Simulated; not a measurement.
Results of a calculation; reference values are marked as such.
Minus the highest occupied eigenvalue as an estimate of the ionisation energy, Tc20+ to Tc39+. The LB94 potential has the -1/r tail that LDA and GGA lack but no energy functional. Code: a radial shooting solver on a logarithmic mesh with Libxc functionals. Model: Dirac Kohn-Sham, LB94 model potential, spin-unpolarised, spherical densities, finite nucleus; open shells fill j = l - 1/2 first; Fermi nuclear charge, rms radius 4.4112 fm.

species,configuration,HOMO,-e(HOMO) (eV),<r> (bohr),"IE, NIST (eV)",kind
Tc20+,[Ar] 3d5,3d5/2,890.49,0.356,904,theory
Tc21+,[Ar] 3d4,3d3/2,958.69,0.347,968,theory
Tc22+,[Ar] 3d3,3d3/2,1023.7,0.342,1032,theory
Tc23+,[Ar] 3d2,3d3/2,1090.3,0.336,1102,theory
Tc24+,[Ar] 3d1,3d3/2,1158.4,0.331,1166,theory
Tc25+,[Ar],3p3/2,1350.1,0.369,1354,semi-emp.
Tc26+,[Ne] 3s2 3p5,3p3/2,1412.9,0.365,1412,semi-emp.
Tc27+,[Ne] 3s2 3p4,3p3/2,1476.7,0.362,1480,semi-emp.
Tc28+,[Ne] 3s2 3p3,3p3/2,1541.3,0.358,1559,semi-emp.
Tc29+,[Ne] 3s2 3p2,3p1/2,1636.1,0.347,1638,semi-emp.
Tc30+,[Ne] 3s2 3p1,3p1/2,1703.6,0.344,1689,semi-emp.
Tc31+,[Ne] 3s2,3s1/2,1841.5,0.357,1838,semi-emp.
Tc32+,[Ne] 3s1,3s1/2,1907.3,0.354,1900.3,semi-emp.
Tc33+,[Ne],2p3/2,4474.3,0.129,4505,semi-emp.
Tc34+,[He] 2s2 2p5,2p3/2,4655.4,0.127,4681,semi-emp.
Tc35+,[He] 2s2 2p4,2p3/2,4839.0,0.126,4874,semi-emp.
Tc36+,[He] 2s2 2p3,2p3/2,5024.8,0.125,5060,semi-emp.
Tc37+,[He] 2s2 2p2,2p1/2,5350.0,0.119,5361,semi-emp.
Tc38+,[He] 2s2 2p1,2p1/2,5545.5,0.118,5570,semi-emp.
Tc39+,[He] 2s2,2s1/2,5831.2,0.140,5838,semi-emp.

Reference values: NIST Atomic Spectra Database (exp. = measured, semi-emp. = semi-empirical, theory = theoretical value adopted there). Spin polarisation and multiplet splitting are left out.

Beside tabulated values, note that spin-unpolarised runs miss the spin-polarisation part of the exchange energy of open shells.

Timing: 20 timed runs behind this needed 0.03 to 0.08 s of wall time each (median 0.06 s), on one thread (processor not recorded).
